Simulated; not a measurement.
One geometry of B₈C⁺, several levels of theory.

```yaml
crystal:
  periodic: [false, false, false]
  atoms:
    - {symbol: C, position_ang: [-1.506714, -0.820094, -0.007526]}
    - {symbol: B, position_ang: [-1.033000, 1.825248, -0.004702]}
    - {symbol: B, position_ang: [0.008962, 0.008862, -0.000139]}
    - {symbol: B, position_ang: [0.486984, 1.894946, -0.000289]}
    - {symbol: B, position_ang: [1.648157, 0.896471, 0.003617]}
    - {symbol: B, position_ang: [-1.866198, 0.532851, -0.009419]}
    - {symbol: B, position_ang: [-0.565133, -1.856146, -0.000223]}
    - {symbol: B, position_ang: [0.972515, -1.861110, 0.009772]}
    - {symbol: B, position_ang: [1.854427, -0.621008, 0.008898]}
basis:
  gaussian: {orbitals: def2-TZVP, initial_orbitals: start.molden}
total_charge: 1
magnetization: {spin_polarized: true, initial_magnetization: 1}
hamiltonian: {xc: pbe, dispersion: d4}
scf: {omitted_lower_state_checks: [starts]}
output: {orbitals: {seedname: orbitals}}
```

The file start.molden holds the orbitals of an earlier run on this structure, at another level or in another basis.

```sh
$ dft run in.yaml --threads 2 --pin off --events-out ev --progress --plain --max-ram 32768MiB --backend cuda --devices 0, --max-vram 18GiB
```

It prints (some lines left out):

```
Functional definition: PBE
1532 factors; their error is unknown
mean field evaluation 1: about -6423.5726 eV, gradient 6.3e0 eV
mean field evaluation 2: about -6423.6999 eV, gradient 1.5e-1 eV
mean field evaluation 4: about -6423.6743 eV, gradient 2.8e-3 eV
mean field evaluation 8: about -6423.6743 eV, gradient 2.7e-5 eV
mean field -6423.67430692 eV, -236.0656766566 hartree, gradient 2.7e-5 eV, S^2 0.760066; 0 other end points of the search recorded, 0 dependent functions left out
reference -6423.67435716 eV, -236.0656785026 hartree; 23, 22 occupied and 256, 257 virtual orbitals, 1532 factors
Total energy: -6424.01141189 eV, -236.0780650355 hartree
Checks for a lower state left out: starts
```

It took 11 s on 2 threads of AMD EPYC 7R13 on a shared host and a share (18 GiB) of an NVIDIA H100 80GB HBM3, peak host memory 0.84 GiB.

As the first input, with `gaussian: {orbitals: def2-TZVP}`, `hamiltonian: {xc: pbe0, dispersion: d4}` (abridged; 15 s):

```
Functional definition: PBE0
mean field evaluation 16: about -6424.3890 eV, gradient 5.9e-3 eV
mean field evaluation 32: about -6424.3890 eV, gradient 3.7e-5 eV
mean field -6424.38896552 eV, -236.0919398757 hartree, gradient 3.7e-5 eV, S^2 0.779088
Total energy: -6424.67556204 eV, -236.1024721034 hartree
Checks for a lower state left out: starts
```

First input, but with `hamiltonian: {xc: {name: B3LYP}, dispersion: d4}` (abridged; 6.5 s):

```
Functional definition: B3LYP
mean field -6433.49875372 eV, -236.4267184171 hartree, gradient 2.6e-5 eV, S^2 0.768747
Total energy: -6434.05354311 eV, -236.4471065511 hartree
Checks for a lower state left out: starts
```

Geometry: PBE0-D4/def2-SVP, that of the neutral singlet.

B3LYP takes the VWN-RPA correlation. The structure comes from a short search, and lower isomers may exist.
